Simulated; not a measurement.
Program: an electronic-structure code.

input.yaml

```yaml
crystal:
  periodic: [false, false, false]
  atoms:
    - { symbol: C, position_ang: [0.43721, -2.664303, -0.197256] }
    - { symbol: C, position_ang: [1.084569, -1.293063, -0.123951] }
    - { symbol: O, position_ang: [0.075435, -0.297911, -0.023441] }
    - { symbol: Si, position_ang: [0.335621, 1.349815, 0.083175] }
    - { symbol: Si, position_ang: [-1.794235, 2.329691, 0.224733] }
    - { symbol: Cl, position_ang: [-1.480082, 4.399139, 0.359135] }
    - { symbol: H, position_ang: [-0.224248, -2.732345, -1.074955] }
    - { symbol: H, position_ang: [-0.167692, -2.854218, 0.70302] }
    - { symbol: H, position_ang: [1.204787, -3.450631, -0.27558] }
    - { symbol: H, position_ang: [1.761681, -1.236508, 0.751139] }
    - { symbol: H, position_ang: [1.704884, -1.114672, -1.024284] }
    - { symbol: H, position_ang: [1.148377, 1.697177, 1.291579] }
    - { symbol: H, position_ang: [1.065228, 1.867001, -1.117639] }
    - { symbol: H, position_ang: [-2.545812, 1.890637, 1.43417] }
    - { symbol: H, position_ang: [-2.627623, 2.059692, -0.980745] }
basis:
  gaussian: { orbitals: def2-SVP }
hamiltonian:
  xc: b3lyp
neb:
  order_check: false
  images: 7
  f_tol: 0.5
  max_iterations: 8
  final_atoms:
    - { symbol: C, position: [0.80380863, -2.35057312, -0.65173095] }
    - { symbol: C, position: [0.7756386, -1.4734307, 0.592185] }
    - { symbol: O, position: [-0.14477534, -0.39827429, 0.47449737] }
    - { symbol: Si, position: [0.12007667, 1.0975948, -0.22029304] }
    - { symbol: Si, position: [-1.69434893, 2.43289633, 0.44600316] }
    - { symbol: Cl, position: [-1.4147065, 4.31512712, -0.43579092] }
    - { symbol: H, position: [1.15579962, -1.78944388, -1.53266935] }
    - { symbol: H, position: [-0.20241724, -2.73919786, -0.87359317] }
    - { symbol: H, position: [1.48151278, -3.20698288, -0.50278886] }
    - { symbol: H, position: [0.46234012, -2.06922456, 1.46633116] }
    - { symbol: H, position: [1.79108505, -1.08916492, 0.81343537] }
    - { symbol: H, position: [1.41202242, 1.68164512, 0.26200924] }
    - { symbol: H, position: [0.18240019, 1.03731043, -1.71396806] }
    - { symbol: H, position: [-1.74920896, 2.61286126, 1.92418744] }
    - { symbol: H, position: [-3.0011271, 1.88835814, -0.01871438] }
  initial_path: idpp
```

Command:

```bash
$ dft run input.yaml --threads 2 --pin off --max-ram 3072MiB --backend cpu --events-out ev --progress --plain --runs-dir out
```

What does the program answer?

The program refused the input.

```
Error: 15 input errors — fix all and re-run
  1. invalid value for `neb.final_atoms`: atom 0 takes position alone, and under basis.gaussian position_ang alone
  2. invalid value for `neb.final_atoms`: atom 1 takes position alone, and under basis.gaussian position_ang alone
  3. invalid value for `neb.final_atoms`: atom 2 takes position alone, and under basis.gaussian position_ang alone
  4. invalid value for `neb.final_atoms`: atom 3 takes position alone, and under basis.gaussian position_ang alone
  5. invalid value for `neb.final_atoms`: atom 4 takes position alone, and under basis.gaussian position_ang alone
  6. invalid value for `neb.final_atoms`: atom 5 takes position alone, and under basis.gaussian position_ang alone
  7. invalid value for `neb.final_atoms`: atom 6 takes position alone, and under basis.gaussian position_ang alone
[...]
 13. invalid value for `neb.final_atoms`: atom 12 takes position alone, and under basis.gaussian position_ang alone
 14. invalid value for `neb.final_atoms`: atom 13 takes position alone, and under basis.gaussian position_ang alone
 15. invalid value for `neb.final_atoms`: atom 14 takes position alone, and under basis.gaussian position_ang alone
```

Timing: the B3LYP/def2-SVP path search behind this (15 atoms in its input) lasted 0.02 s of wall time on 2 threads of Arm Neoverse V2. The host was shared, so the time is rough. The program was a development build.
